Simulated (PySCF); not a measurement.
MO for M along the alkali metals

PBE0 with triple-zeta basis sets in PySCF, for the lowest determinant that a PBE0 search found; no spin–orbit coupling. De refers to high-spin ground-configuration atoms. A positive dipole means M(−)O(+).

```json
{"M": "Li", "basis": "x2c-TZVPPall", "state (unpaired electrons)": "doublet (π ↑)", "Re (Å)": "1.684", "ωe (cm⁻¹)": "829", "De (eV)": "3.43", "μ (D)": "-6.44"}
{"M": "Na", "basis": "x2c-TZVPPall", "state (unpaired electrons)": "doublet (π ↑)", "Re (Å)": "2.046", "ωe (cm⁻¹)": "493", "De (eV)": "2.54", "μ (D)": "-7.77"}
{"M": "Cs", "basis": "x2c-TZVPPall", "state (unpaired electrons)": "doublet (σ ↑)", "Re (Å)": "2.275", "ωe (cm⁻¹)": "366", "De (eV)": "3.16", "μ (D)": "-7.20"}
{"M": "Fr", "basis": "cc-pVTZ-X2C/cc-pVTZ-DK", "state (unpaired electrons)": "doublet (σ ↑)", "Re (Å)": "2.351", "ωe (cm⁻¹)": "360", "De (eV)": "n/a", "μ (D)": "-7.37"}
```

The shortest bond is that of LiO (1.684 Å), the longest that of FrO (2.351 Å).

The rows differ in basis set, which adds steps of its own.

The state changes along the series, so neighbouring rows are not always alike in their bonding.

Spin–orbit coupling is left out, which matters for elements this heavy, above all for dissociation energies. States were picked by a PBE0 search and need not be the measured ground states.
